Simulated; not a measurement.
Q: All-electron atom: the uranium ion U72+ in [Ar] 3d2. All-electron calculation, Dirac Kohn-Sham, PBE, spin-unpolarised, spherical densities, finite nucleus; open shells fill j = l - 1/2 first; Fermi nuclear charge, rms radius 5.8571 fm. Program: a radial shooting solver on a logarithmic mesh with Libxc functionals. Some entries of the table are withheld. Estimate them.

| orbital | occ. | eigenvalue (eV) | <r^2> (bohr^2) |
|---|---|---|---|
| 1s1/2 | 2 | -121595.9 | 0.0002620 |
| 2s1/2 | 2 | -27394.09 | 0.003807 |
| 2p1/2 | 2 | -26697.36 | 0.002617 |
| 2p3/2 | 4 | -22820.77 | 0.003742 |
| 3s1/2 | 2 | -10597.80 | (1) |
| 3p1/2 | 2 | -10321.90 | (2) |
| 3p3/2 | 4 | -9310.890 | (3) |
| 3d3/2 | 2 | -8935.493 | 0.01802 |
| 3d5/2 | 0 | -8718.153 | 0.01927 |

A: 
(1) 3s1/2 <r^2> (bohr^2): 0.02254
(2) 3p1/2 <r^2> (bohr^2): 0.01998
(3) 3p3/2 <r^2> (bohr^2): 0.02480

Cost: the calculation behind this took 0.07 s (wall time) on one thread (processor not recorded).
